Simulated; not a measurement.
Species: the magnesium ion Mg4+. Configuration: [He] 2s1 2p4 3d1 (not the ground configuration). Calculated with a radial shooting solver on a logarithmic mesh with Libxc functionals: non-relativistic Kohn-Sham, BLYP, spin-unpolarised, spherical densities, point nucleus.

Normalised radial functions P(r) = r R(r), r in bohr:

```
   r/bohr * 2s (the largest magnitude, 1.3, reaches the edge; | marks zero)
 0.004173                             | *
 0.005263                             | *
 0.006637                             |  *
 0.008437                             |   *
  0.01064                             |   *
  0.01342                             |    *
  0.01692                             |     *
  0.02134                             |       *
  0.02691                             |        *
  0.03421                             |         *
  0.04315                             |           *
  0.05441                             |           *
  0.06862                             |            *
  0.08654                             |           *
   0.1091                             |         *
   0.1387                             |     *
    0.175                             |*
   0.2207                      *      |
   0.2783               *             |
   0.3509       *                     |
   0.4426   *                         |
   0.5626  *                          |
   0.7096     *                       |
   0.8948            *                |
    1.128                   *         |
    1.423                        *    |
    1.809                           * |
    2.282                             *
    2.877                             *
    3.629                             *
    4.576                             *
    5.771                             *
```

2s: eigenvalue -176.97 eV, 1 radial node at r = 0.179 bohr, <r> = 0.634 bohr, 90 % of the charge inside 0.988 bohr.

Cost: the run behind this took 0.04 s on one thread (processor not recorded).
